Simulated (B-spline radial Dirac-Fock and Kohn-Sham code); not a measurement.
## Characteristic X-ray lines: At⁷¹⁺

System: At⁷¹⁺, configuration 1s2 2s2 2p6 3s2 3p2.

Level of theory: Dirac-Fock energy differences between relaxed states, corrected for Breit and QED terms; a radial atomic solver. A line energy is the difference of two single-hole energies; the list is a selection of electric-dipole transitions between resolved j subshells. Correlation and solid-state effects are left out.

```
      line  energy (eV)  wavelength (Å)
Kα1 (K-L3)      81846.9         0.15148
Kα2 (K-L2)      79208.4         0.15653
Lη (L2-M1)      13484.7         0.91944
Lℓ (L3-M1)      10846.2          1.1431
```

Values without a named source are computed, but for edge energies of neutral atoms, which are taken from tables.
